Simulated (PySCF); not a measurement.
Isomers C8H11N:

A. SMILES Cc1ccc(CN)cc1
B. SMILES C=C/C=C\C(=C)/C=N\C
C. SMILES C#C[C@@H]1C[C@@H]2CC[C@H]1N2
D. `N#C[C@@H]1C[C@@H]2CC[C@H]1C2`

Spectrum 1. $^{13}$C{$^{1}$H} NMR (computed): δ 127.6 (C), 43.7 (CH), 40.7 (CH2), 40.4 (CH), 39.6 (CH2), 32.1 (CH2), 30.1 (CH), 27.6 (CH2).

Spectrum 2. $^{13}$C{$^{1}$H} NMR (computed): δ 93.0 (C), 76.1 (CH), 63.6 (CH), 60.2 (CH), 42.4 (CH2), 34.7 (CH2), 33.2 (CH), 29.4 (CH2).

Spectrum 3. $^{13}$C{$^{1}$H} NMR (computed): δ 169.4 (CH), 146.3 (C), 141.5 (CH), 141.1 (CH), 135.5 (CH), 128.4 (CH2), 128.2 (CH2), 44.2 (CH3).

Spectrum 4. $^{13}$C{$^{1}$H} NMR (computed): δ 150.6 (C), 141.3 (C), 135.2 (CH), 132.6 (CH), 54.2 (CH2), 23.9 (CH3).

- NMR shieldings at PBE0/pcSseg-1/GIAO
- coordinates at the GFN2-xTB level
- code: PySCF
- single conformer, one averaged value for each set of equivalent atoms, no solvent, relativity neglected

Chemical shifts δ = σref − σ; $^{13}$C (σ = 186.93 ppm) against TMS, all at this level. Shifts are as computed. Against solution values, carbons near 30 ppm lie about +3 ppm off and those near 130 ppm about +5 ppm. Of 1211 compounds with measured shifts, 218 miss one by over three times the rms of a fit or turn the order of signals round; such compounds aren't used in these exercises.

Match each spectrum to its structure.

## Answers

1–D, 2–C, 3–B, 4–A.

- Spectrum 1 (D): 8 $^{13}$C signals; δC 127.6 is a nitrile carbon; δC 43.7 is an sp3 CH in a ring.
- Spectrum 2 (C): 8 $^{13}$C signals; δC 93.0 is an alkyne carbon; δC 76.1 is a terminal alkyne carbon.
- Spectrum 3 (B): 8 $^{13}$C signals; δC 146.3 is a fully substituted alkene carbon; δC 141.5 is an alkene CH.
- Spectrum 4 (A): 6 $^{13}$C signals; δC 135.2 is an aromatic CH; δC 132.6 is an aromatic CH.

Cost: 4 timed runs behind this (PBE0/pcSseg-1 NMR shielding; inputs of 20 atoms) took 30 to 87 s of wall time each, on one thread of Arm Neoverse N1 (where recorded). Some hosts were shared with other jobs, which can slow a run.
